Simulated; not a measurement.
[(Me)3Hf]2S (C₆H₁₈Hf₂S). Charge 0, multiplicity 1. Geometry r2SCAN-D4/def2-SVP, basis def2-TZVP.

Cartesian coordinates in Å:
```
Hf 0.2439 1.8696 -0.4925
C 1.4466 3.5228 -1.3279
C -1.6415 2.7614 0.2431
C -0.2331 0.5311 -2.1877
S 1.4870 0.6365 1.2188
Hf 0.4393 -1.5716 1.0541
C -1.7292 -1.3609 0.6711
C 0.6326 -2.6907 2.9477
C 1.3074 -2.8564 -0.5229
H 0.8950 4.0246 -2.1486
H 1.6751 4.2951 -0.5691
H 2.4108 3.1758 -1.7442
H -1.9299 2.4223 1.2549
H -1.5385 3.8644 0.2873
H -2.4917 2.5444 -0.4323
H 0.4512 0.7500 -3.0317
H -0.1486 -0.5533 -1.9832
H -1.2651 0.7081 -2.5486
H -2.0596 -0.3500 0.3642
H -2.2914 -1.6132 1.5925
H -2.0643 -2.0610 -0.1189
H 0.1458 -2.1735 3.7957
H 0.1593 -3.6891 2.8557
H 1.6904 -2.8553 3.2267
H 1.9241 -3.6497 -0.0546
H 1.9599 -2.3153 -1.2324
H 0.5245 -3.3662 -1.1173
```

| run | HOMO (eV) | LUMO (eV) |
| --- | --- | --- |
| A | -6.38 | -2.06 |
| B | -6.09 | -2.28 |
| C | -7.12 | -1.64 |
| D | -7.35 | -1.44 |
| E | -10.16 | 1.93 |

In the def2 sets Hf takes a core potential; there is no spin–orbit coupling. B3LYP takes the VWN-RPA correlation.

**Question.** The runs used B3LYP, HF, PBE, PBE0, r2SCAN. Estimate which is which.

**Answer.** A r2SCAN (0 % exact exchange); B PBE (0 % exact exchange); C B3LYP (20 % exact exchange); D PBE0 (25 % exact exchange); E HF (100 % exact exchange). Exact exchange lowers occupied and raises empty levels; among semilocal functionals meta-GGAs tend to open the gap a little, and such runs are hard to tell apart. The gap grows from 3.82 eV (PBE) to 12.09 eV (HF).

Timing: 5 timed runs behind this (inputs of 27 atoms) took 7.5 to 24 s of wall time each (median 15 s), on 4 threads of Arm Neoverse V2. Among them: r2SCAN-D4/def2-TZVP single point, 15 s. Launch command: `dft run in.yaml --threads 4 --pin off --events-out ev --progress --plain --max-ram 6963MiB`. The hosts were shared, and the program was a development build.
